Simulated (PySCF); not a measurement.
Ga(F)3(NH3) (F3GaH3N), SMILES N.[F][Ga]([F])[F] (of its parts, which are bonded in the computed structure), neutral, multiplicity 1.

Geometry optimised at r2SCAN-D4/def2-SVP. The structure was generated by enumeration; whether it is a known compound was not checked.

These are PySCF 2.14.0 with TDDFT-PBE/def2-SVPD values and carry that method's errors.

Vertical excitations; the highest root listed may be one member of a degenerate set.  State labels are in the subgroup Cs.

```tsv
state	symmetry	energy (eV)	λ (nm)	f	main pairs
S1	A"	6.62	187	0.000	HOMO→LUMO 100 %
S2	A"	6.81	182	0.012	HOMO−1→LUMO (degenerate set)
S3	A'	6.81	182	0.012	HOMO−2→LUMO (degenerate set)
S4	A'	6.89	180	0.020	HOMO−4→LUMO (degenerate set)
S5	A"	6.89	180	0.020	HOMO−5→LUMO (degenerate set)
S6	A'	6.96	178	0.129	HOMO−3→LUMO 99 %
S7	A"	7.94	156	0.000	HOMO→LUMO+1 100 %
S8	A"	8.14	152	0.002	HOMO−6→LUMO, HOMO−1→LUMO+1 (degenerate set)
S9	A'	8.14	152	0.002	HOMO−7→LUMO, HOMO−2→LUMO+1 (degenerate set)
S10	A'	8.17	152	0.008	HOMO−4→LUMO+1 94 %
T1	A"	6.50	191	0	HOMO→LUMO 100 %
T2	A"	6.66	186	0	HOMO−1→LUMO (degenerate set)
T3	A'	6.66	186	0	HOMO−2→LUMO (degenerate set)
T4	A'	6.66	186	0	HOMO−3→LUMO (degenerate set)
```
Triplets are in the Tamm–Dancoff approximation, which puts them higher than full response would, so one can lie above its singlet here.
